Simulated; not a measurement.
Molecule: C$_{2}$H$_{3}$ (charge +1, singlet). It need not be the lowest isomer of its formula. 
Coordinates optimised at B3LYP-D3(BJ)/def2-TZVP:
```xyz
5

C     -0.6093    -0.0715    -0.0082
C      0.6086    -0.0774     0.0055
H     -1.6878    -0.0752    -0.0204
H      1.6870    -0.0915     0.0174
H      0.0049     1.0601     0.0193
```
Charge +1, spin multiplicity 1.

Wanted: vertical triplet-singlet gap (E(triplet) - E(singlet); each state is the SCF solution reached for its spin), in kcal/mol. Correlated levels leave the core frozen unless marked. UHF or UKS for open shells. No spin-orbit coupling. Non-relativistic. CBS marks a two-point X^-3 extrapolation of the correlation energy; Hartree-Fock from the larger set. The bracket is a focal-point correction in the basis named.

```csv
level,program,vertical triplet-singlet gap (kcal/mol)
HF/def2-SVPD,unnamed code,117.5
HF/def2-TZVPPD,unnamed code,116.9
```

Q: Predict the RI-MP2/CBS(aug-cc-pVTZ,aug-cc-pVQZ)+[CCSD(T)-MP2]/aug-cc-pVTZ result.

A: 148.2 kcal/mol, so HF/def2-TZVPPD differs from it by -31.3 kcal/mol.
